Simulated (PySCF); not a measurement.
# Finite-field polarisability of Rb⁻ (rubidium, charge -1)

[Kr] 5s2, closed-shell 1S. Computed with PySCF 2.14 in aug-cc-pVTZ-X2C (8s7p5d2f, 68 functions), with the spin-free X2C one-electron Hamiltonian (Gaussian nucleus). Frozen: [Kr]. Energy changes in a uniform field (μhartree):

```json
{"axis": "x", "F (au)": "0.00029", "HF": "-100.377", "MP2": "-87.795", "CCSD": "-81.642", "CCSD(T)": "-81.642"}
{"axis": "x", "F (au)": "0.00058", "HF": "-406.542", "MP2": "-357.452", "CCSD": "-331.142", "CCSD(T)": "-331.142"}
```

(1) Derive α along x at CCSD(T) from the two fields.

(2) And the mean polarisability at each level?

The polarisability of an anion needs two sets of diffuse s and p functions; this basis lacks them, so these values show the method and not the converged property.

## Answers

(1) With ΔE = −αF²/2 − γF⁴/24, α = −(16 ΔE(F) − ΔE(2F))/(6F²) = 1932 bohr³.

(2) HF 2377, MP2 2075, CCSD 1932, CCSD(T) 1932 bohr³.
